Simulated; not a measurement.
Lv68+, configuration [Kr] 4d10 4f2 (not the ground configuration). Calculated with a radial shooting solver on a logarithmic mesh with Libxc functionals: Dirac Kohn-Sham, BLYP, spin-unpolarised, spherical densities, finite nucleus; open shells are shared between the two j in proportion to 2j + 1; Fermi nuclear charge, rms radius 6.12 fm (estimated from 0.836 A^(1/3) + 0.57 fm).

Radial electron density D(r) = 4 pi r^2 rho(r):

r (bohr),D(r) (e/bohr)
0.0004929,46.46
0.0006317,60.31
0.0008095,77.09
0.001037,96.91
0.001329,119.6
0.001703,144.3
0.002183,169.6
0.00282,193.7
0.003613,211.6
0.00463,220.6
0.005934,218.3
0.007604,205.6
0.009744,189.0
0.01249,179.8
0.01613,188.6
0.02067,213.1
0.02649,234.2
0.03394,229.4
0.04349,204.7
0.05574,198.3
0.07142,223.5
0.09226,222.6
0.1182,160.6
0.1515,114.5
0.1942,123.4
0.2488,105.3
0.3188,45.30
0.4086,8.340
0.5278,0.4966
0.6763,0.009199

D(r) has 4 maxima, at r = 0.00498, 0.0289, 0.0818, 0.205 bohr, and minima at 0.0128, 0.0515, 0.158 bohr, inside which lie 2.33, 10.56, 29.56 electrons.

Time and hardware: the run behind this took 0.11 s of wall time on one thread (processor not recorded).
